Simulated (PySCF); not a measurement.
PySCF input file for C3H12Si3, SMILES [C@@H]1(C[SiH2][SiH2]1)C[SiH3], PBE/def2-TZVP. Geometry: PBE-D3(BJ)/def2-SVP. The structure was generated by enumeration; whether it is a known compound was not checked. One conformer was computed; it need not be the lowest.

```python
import numpy as np
from pyscf import gto, scf, dft, lo
from pyscf.data import radii

mol = gto.M(
    atom='''
    Si    2.92062010    0.24365263   -0.48357313
    C     1.51252913   -0.50605959    0.55726135
    C     0.14317178    0.16362208    0.36592402
    C    -0.44698550    0.13799561   -1.08228661
    Si   -2.31378376    0.38410994   -0.66301402
    Si   -1.41429184   -0.53709239    1.29300624
    H     2.71565816   -0.00027575   -1.95498921
    H     4.24239575   -0.36148485   -0.08817076
    H     2.98639577    1.73274131   -0.25859597
    H     1.44808074   -1.59122426    0.31912624
    H     1.82589924   -0.44839011    1.62283785
    H     0.20950911    1.23001929    0.68465996
    H    -0.32848548   -0.87885076   -1.51896174
    H     0.02660315    0.85274986   -1.78808488
    H    -3.31838919   -0.30436609   -1.54736630
    H    -2.67767615    1.84113829   -0.54171877
    H    -1.40342741   -2.04615218    1.27460737
    H    -1.67447939   -0.06863609    2.70139660
    ''',
    basis='def2-TZVP',
    charge=0,
    spin=0,
    max_memory=1600,
    verbose=4,
)
mf = dft.RKS(mol, xc='pbe').density_fit(auxbasis='def2-universal-jkfit')
mf.grids.level = 3
mf.conv_tol = 1e-10
mf.max_cycle = 100
mf.kernel()
mf.analyze()

# [left out here: the lines that compute and print the populations, bond orders and multipoles]
```

Log of the run:

```
PySCF version 2.14.0

[INPUT] verbose = 4
[INPUT] num. atoms = 18
[INPUT] num. electrons = 72
[INPUT] charge = 0
[INPUT] spin (= nelec alpha-beta = 2S) = 0
[INPUT] symmetry False subgroup None
[INPUT] Mole.unit = angstrom
[INPUT] Symbol           X                Y                Z      unit          X                Y                Z       unit  Magmom
[INPUT]  1 Si     2.920620100000   0.243652630000  -0.483573130000 AA    5.519172102900   0.460436740230  -0.913820776899 Bohr   0.0
[INPUT]  2 C      1.512529130000  -0.506059590000   0.557261350000 AA    2.858265811127  -0.956314027810   1.053071331305 Bohr   0.0
[INPUT]  3 C      0.143171780000   0.163622080000   0.365924020000 AA    0.270555452966   0.309200919132   0.691496180200 Bohr   0.0
[INPUT]  4 C     -0.446985500000   0.137995610000  -1.082286610000 AA   -0.844680176652   0.260773909292  -2.045225281184 Bohr   0.0
[INPUT]  5 Si    -2.313783760000   0.384109940000  -0.663014020000 AA   -4.372417617866   0.725862588323  -1.252914914547 Bohr   0.0
[INPUT]  6 Si    -1.414291840000  -0.537092390000   1.293006240000 AA   -2.672624237807  -1.014957520688   2.443427670954 Bohr   0.0
[INPUT]  7 H      2.715658160000  -0.000275750000  -1.954989210000 AA    5.131850170340  -0.000521091979  -3.694394183380 Bohr   0.0
[INPUT]  8 H      4.242395750000  -0.361484850000  -0.088170760000 AA    8.016966079519  -0.683107364679  -0.166618588595 Bohr   0.0
[INPUT]  9 H      2.986395770000   1.732741310000  -0.258595970000 AA    5.643470104860   3.274406520620  -0.488675560216 Bohr   0.0
[INPUT] 10 H      1.448080740000  -1.591224260000   0.319126240000 AA    2.736476004858  -3.006978054164   0.603061192762 Bohr   0.0
[INPUT] 11 H      1.825899240000  -0.448390110000   1.622837850000 AA    3.450449494651  -0.847334504864   3.066719081078 Bohr   0.0
[INPUT] 12 H      0.209509110000   1.230019290000   0.684659960000 AA    0.395914838501   2.324399586032   1.293819812856 Bohr   0.0
[...]
pop of  1 C 3py           0.00153
pop of  1 C 3pz           0.00136
pop of  1 C 4px           0.00068
pop of  1 C 4py           0.00032
pop of  1 C 4pz           0.00029
pop of  1 C 3dxy          0.00061
pop of  1 C 3dyz          0.00055
pop of  1 C 3dz^2         0.00052
pop of  1 C 3dxz          0.00094
pop of  1 C 3dx2-y2       0.00075
pop of  1 C 4dxy          0.00017
pop of  1 C 4dyz          0.00008
pop of  1 C 4dz^2         0.00035
pop of  1 C 4dxz          0.00019
pop of  1 C 4dx2-y2       0.00036
pop of  1 C 4f-3          0.00065
pop of  1 C 4f-2          0.00006
pop of  1 C 4f-1          0.00009
pop of  1 C 4f+0          0.00059
pop of  1 C 4f+1          0.00034
pop of  1 C 4f+2          0.00005
pop of  1 C 4f+3          0.00003
pop of  2 C 1s            1.99986
pop of  2 C 2s            1.04555
pop of  2 C 3s            0.00123
pop of  2 C 4s            0.00127
pop of  2 C 5s            0.00012
pop of  2 C 2px           1.04364
pop of  2 C 2py           1.10860
pop of  2 C 2pz           1.04129
pop of  2 C 3px           0.00134
pop of  2 C 3py           0.00135
pop of  2 C 3pz           0.00127
pop of  2 C 4px           0.00052
pop of  2 C 4py           0.00043
pop of  2 C 4pz           0.00046
pop of  2 C 3dxy          0.00046
pop of  2 C 3dyz          0.00049
pop of  2 C 3dz^2         0.00064
pop of  2 C 3dxz          0.00103
pop of  2 C 3dx2-y2       0.00109
pop of  2 C 4dxy          0.00031
pop of  2 C 4dyz          0.00011
pop of  2 C 4dz^2         0.00031
pop of  2 C 4dxz          0.00021
pop of  2 C 4dx2-y2       0.00041
pop of  2 C 4f-3          0.00053
pop of  2 C 4f-2          0.00005
pop of  2 C 4f-1          0.00004
pop of  2 C 4f+0          0.00036
pop of  2 C 4f+1          0.00021
pop of  2 C 4f+2          0.00009
pop of  2 C 4f+3          0.00010
pop of  3 C 1s            1.99986
pop of  3 C 2s            1.07546
pop of  3 C 3s            0.00130
pop of  3 C 4s            0.00159
pop of  3 C 5s            0.00014
pop of  3 C 2px           1.16193
pop of  3 C 2py           1.13082
pop of  3 C 2pz           1.03564
pop of  3 C 3px           0.00149
pop of  3 C 3py           0.00124
pop of  3 C 3pz           0.00193
pop of  3 C 4px           0.00051
pop of  3 C 4py           0.00043
pop of  3 C 4pz           0.00037
pop of  3 C 3dxy          0.00016
pop of  3 C 3dyz          0.00048
pop of  3 C 3dz^2         0.00117
pop of  3 C 3dxz          0.00079
pop of  3 C 3dx2-y2       0.00110
pop of  3 C 4dxy          0.00028
pop of  3 C 4dyz          0.00035
pop of  3 C 4dz^2         0.00011
pop of  3 C 4dxz          0.00037
pop of  3 C 4dx2-y2       0.00027
pop of  3 C 4f-3          0.00019
pop of  3 C 4f-2          0.00014
pop of  3 C 4f-1          0.00007
pop of  3 C 4f+0          0.00021
pop of  3 C 4f+1          0.00028
pop of  3 C 4f+2          0.00047
pop of  3 C 4f+3          0.00024
pop of  4 Si 1s           1.99998
pop of  4 Si 2s           1.99956
pop of  4 Si 3s           1.13322
pop of  4 Si 4s           0.00271
pop of  4 Si 5s           0.00027
pop of  4 Si 2px          1.99978
pop of  4 Si 2py          1.99978
pop of  4 Si 2pz          1.99978
pop of  4 Si 3px          0.75627
pop of  4 Si 3py          0.87264
pop of  4 Si 3pz          0.88017
pop of  4 Si 4px          0.00579
pop of  4 Si 4py          0.00599
pop of  4 Si 4pz          0.00480
pop of  4 Si 5px          0.00055
pop of  4 Si 5py          0.00036
pop of  4 Si 5pz          0.00023
pop of  4 Si 6px          0.00010
pop of  4 Si 6py          0.00007
pop of  4 Si 6pz          0.00006
pop of  4 Si 3dxy         0.00347
pop of  4 Si 3dyz         0.00407
pop of  4 Si 3dz^2        0.00551
pop of  4 Si 3dxz         0.00476
pop of  4 Si 3dx2-y2      0.00635
pop of  4 Si 4dxy         0.00139
pop of  4 Si 4dyz         0.00057
pop of  4 Si 4dz^2        0.00088
pop of  4 Si 4dxz         0.00173
pop of  4 Si 4dx2-y2      0.00166
pop of  4 Si 4f-3         0.00036
pop of  4 Si 4f-2         0.00041
pop of  4 Si 4f-1         0.00042
pop of  4 Si 4f+0         0.00027
pop of  4 Si 4f+1         0.00014
pop of  4 Si 4f+2         0.00032
pop of  4 Si 4f+3         0.00038
pop of  5 Si 1s           1.99998
pop of  5 Si 2s           1.99957
pop of  5 Si 3s           1.14694
pop of  5 Si 4s           0.00256
pop of  5 Si 5s           0.00027
pop of  5 Si 2px          1.99978
pop of  5 Si 2py          1.99978
pop of  5 Si 2pz          1.99978
pop of  5 Si 3px          0.77835
pop of  5 Si 3py          0.85992
pop of  5 Si 3pz          0.86777
pop of  5 Si 4px          0.00419
pop of  5 Si 4py          0.00581
pop of  5 Si 4pz          0.00576
pop of  5 Si 5px          0.00049
pop of  5 Si 5py          0.00038
pop of  5 Si 5pz          0.00027
pop of  5 Si 6px          0.00007
pop of  5 Si 6py          0.00007
pop of  5 Si 6pz          0.00007
pop of  5 Si 3dxy         0.00229
pop of  5 Si 3dyz         0.00414
pop of  5 Si 3dz^2        0.00560
pop of  5 Si 3dxz         0.00627
pop of  5 Si 3dx2-y2      0.00540
pop of  5 Si 4dxy         0.00042
pop of  5 Si 4dyz         0.00059
pop of  5 Si 4dz^2        0.00272
pop of  5 Si 4dxz         0.00083
pop of  5 Si 4dx2-y2      0.00176
pop of  5 Si 4f-3         0.00044
pop of  5 Si 4f-2         0.00004
pop of  5 Si 4f-1         0.00091
pop of  5 Si 4f+0         0.00045
pop of  5 Si 4f+1         0.00029
pop of  5 Si 4f+2         0.00019
pop of  5 Si 4f+3         0.00006
pop of  6 H 1s            1.07557
pop of  6 H 2s            0.00255
pop of  6 H 3s            0.00053
pop of  6 H 2px           0.00011
pop of  6 H 2py           0.00010
pop of  6 H 2pz           0.00286
pop of  7 H 1s            1.07224
pop of  7 H 2s            0.00285
pop of  7 H 3s            0.00049
pop of  7 H 2px           0.00225
pop of  7 H 2py           0.00050
pop of  7 H 2pz           0.00024
pop of  8 H 1s            1.07760
pop of  8 H 2s            0.00261
pop of  8 H 3s            0.00055
pop of  8 H 2px           0.00002
pop of  8 H 2py           0.00291
pop of  8 H 2pz           0.00009
pop of  9 H 1s            0.87584
pop of  9 H 2s            0.00351
pop of  9 H 3s            0.00234
pop of  9 H 2px           0.00010
pop of  9 H 2py           0.00054
pop of  9 H 2pz           0.00013
pop of  10 H 1s           0.87121
pop of  10 H 2s           0.00362
pop of  10 H 3s           0.00232
pop of  10 H 2px          0.00016
pop of  10 H 2py          0.00010
pop of  10 H 2pz          0.00052
pop of  11 H 1s           0.88292
pop of  11 H 2s           0.00347
pop of  11 H 3s           0.00240
pop of  11 H 2px          0.00017
pop of  11 H 2py          0.00056
pop of  11 H 2pz          0.00025
pop of  12 H 1s           0.87588
pop of  12 H 2s           0.00318
pop of  12 H 3s           0.00234
pop of  12 H 2px          0.00022
pop of  12 H 2py          0.00042
pop of  12 H 2pz          0.00022
pop of  13 H 1s           0.87317
pop of  13 H 2s           0.00323
pop of  13 H 3s           0.00236
pop of  13 H 2px          0.00025
pop of  13 H 2py          0.00030
pop of  13 H 2pz          0.00029
pop of  14 H 1s           1.05714
pop of  14 H 2s           0.00306
pop of  14 H 3s           0.00043
pop of  14 H 2px          0.00122
pop of  14 H 2py          0.00064
pop of  14 H 2pz          0.00098
pop of  15 H 1s           1.06033
pop of  15 H 2s           0.00285
pop of  15 H 3s           0.00045
pop of  15 H 2px          0.00017
pop of  15 H 2py          0.00259
pop of  15 H 2pz          0.00005
pop of  16 H 1s           1.06251
pop of  16 H 2s           0.00274
pop of  16 H 3s           0.00048
pop of  16 H 2px          0.00003
pop of  16 H 2py          0.00267
pop of  16 H 2pz          0.00003
pop of  17 H 1s           1.05871
pop of  17 H 2s           0.00306
pop of  17 H 3s           0.00046
pop of  17 H 2px          0.00010
pop of  17 H 2py          0.00032
pop of  17 H 2pz          0.00238
 [note: PySCF takes these on meta-Lowdin orbitals]
 ** Mulliken atomic charges  **
charge of    0Si =      0.40758
charge of    1C =     -0.41629
charge of    2C =     -0.25338
charge of    3C =     -0.41939
charge of    4Si =      0.30521
charge of    5Si =      0.29576
charge of    6H =     -0.08171
charge of    7H =     -0.07857
charge of    8H =     -0.08378
charge of    9H =      0.11755
charge of   10H =      0.12208
charge of   11H =      0.11022
charge of   12H =      0.11774
charge of   13H =      0.12039
charge of   14H =     -0.06346
charge of   15H =     -0.06644
charge of   16H =     -0.06847
charge of   17H =     -0.06503
Dipole moment(X, Y, Z, Debye): -0.04101, -0.20096,  0.20506
Mulliken charges [ 0.1244 -0.303  -0.1188 -0.3001  0.0868  0.0791 -0.0263 -0.0274 -0.0303
  0.1188  0.124   0.0994  0.1167  0.1292 -0.0177 -0.0161 -0.0205 -0.0184] spin [0. 0. 0. 0. 0. 0. 0. 0. 0. 0. 0. 0. 0. 0. 0. 0. 0. 0.]
lowdin charges [ 0.2303 -0.4103 -0.384  -0.3695  0.1823  0.2049 -0.0319 -0.0318 -0.0319
  0.1482  0.15    0.163   0.1488  0.1331 -0.0286 -0.0221 -0.0203 -0.0302] spin [0. 0. 0. 0. 0. 0. 0. 0. 0. 0. 0. 0. 0. 0. 0. 0. 0. 0.]
meta_lowdin charges [ 0.4076 -0.4163 -0.2534 -0.4194  0.3052  0.2958 -0.0817 -0.0786 -0.0838
  0.1176  0.1221  0.1102  0.1177  0.1204 -0.0635 -0.0664 -0.0685 -0.065 ] spin [0. 0. 0. 0. 0. 0. 0. 0. 0. 0. 0. 0. 0. 0. 0. 0. 0. 0.]
IAO charges [ 0.5379 -0.5213 -0.3311 -0.5195  0.4042  0.3917 -0.1088 -0.1044 -0.1109
  0.1453  0.1502  0.1379  0.1447  0.1474 -0.0884 -0.0917 -0.0933 -0.0898] spin [0. 0. 0. 0. 0. 0. 0. 0. 0. 0. 0. 0. 0. 0. 0. 0. 0. 0.]
bond order Si1-C2: Mayer 1.003, Wiberg (Lowdin) 1.172
bond order Si1-C3: Mayer 0.019, Wiberg (Lowdin) 0.160
bond order C2-C3: Mayer 0.981, Wiberg (Lowdin) 1.242
bond order C2-C4: Mayer 0.008, Wiberg (Lowdin) 0.128
bond order C3-C4: Mayer 0.956, Wiberg (Lowdin) 1.173
bond order C3-Si5: Mayer 0.028, Wiberg (Lowdin) 0.278
bond order C4-Si5: Mayer 0.972, Wiberg (Lowdin) 1.110
bond order C2-Si6: Mayer 0.025, Wiberg (Lowdin) 0.129
bond order C3-Si6: Mayer 0.959, Wiberg (Lowdin) 1.031
bond order C4-Si6: Mayer 0.026, Wiberg (Lowdin) 0.281
bond order Si5-Si6: Mayer 0.976, Wiberg (Lowdin) 1.076
bond order Si1-H7: Mayer 0.943, Wiberg (Lowdin) 0.953
bond order Si1-H8: Mayer 0.946, Wiberg (Lowdin) 0.951
bond order Si1-H9: Mayer 0.943, Wiberg (Lowdin) 0.952
bond order C2-H10: Mayer 0.927, Wiberg (Lowdin) 0.837
bond order C2-H11: Mayer 0.932, Wiberg (Lowdin) 0.836
bond order C3-H12: Mayer 0.922, Wiberg (Lowdin) 0.786
bond order C4-H13: Mayer 0.935, Wiberg (Lowdin) 0.841
bond order C4-H14: Mayer 0.928, Wiberg (Lowdin) 0.863
bond order Si5-H15: Mayer 0.931, Wiberg (Lowdin) 0.941
bond order Si5-H16: Mayer 0.925, Wiberg (Lowdin) 0.927
bond order Si6-H17: Mayer 0.921, Wiberg (Lowdin) 0.921
bond order Si6-H18: Mayer 0.926, Wiberg (Lowdin) 0.941
dipole / D [-0.041  -0.201   0.2051] traceless quadrupole (Buckingham) / D A [[-4.3946 -0.9575  2.1502]
 [-0.9575  2.204   0.8734]
 [ 2.1502  0.8734  2.1906]]
ESP charges [ 0.1862 -0.4445  0.237  -0.3656  0.1403 -0.051  -0.0645 -0.0532 -0.0598
  0.1477  0.1441  0.0497  0.1391  0.1193 -0.0398 -0.0477 -0.0194 -0.0179]
```

The run converged.

Cost: about 60 core-seconds (a rough figure).
